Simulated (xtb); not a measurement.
Cl₃OTa, charge +1, quartet, at a GFN2-xTB geometry of the parent state (such geometries of metal compounds can be far from the true shape) (a state made from the parent by changing its charge; the spin is typed, not shown lowest).

Here is a job for xtb.
```
$ xtb mol.xyz --gfn 1 --chrg 1 --uhf 3 --json

# file mol.xyz
5

Ta     0.15665099     0.08849969    -0.15002696
O      1.28874592     0.72807464    -1.23425093
Cl     1.08693711    -0.91589593     1.59030402
Cl    -1.17072286    -1.42716546    -1.06863054
Cl    -1.19536069     1.62040996     0.70338389
```

### Question
What total energy does GFN1-xTB run with xtb give?

### Answer
-18.8632 Eh

### Question
What partial charges in atom order does GFN1-xTB give?

### Answer
Ta1 1.20, O2 -0.52, Cl3 0.11, Cl4 0.11, Cl5 0.11
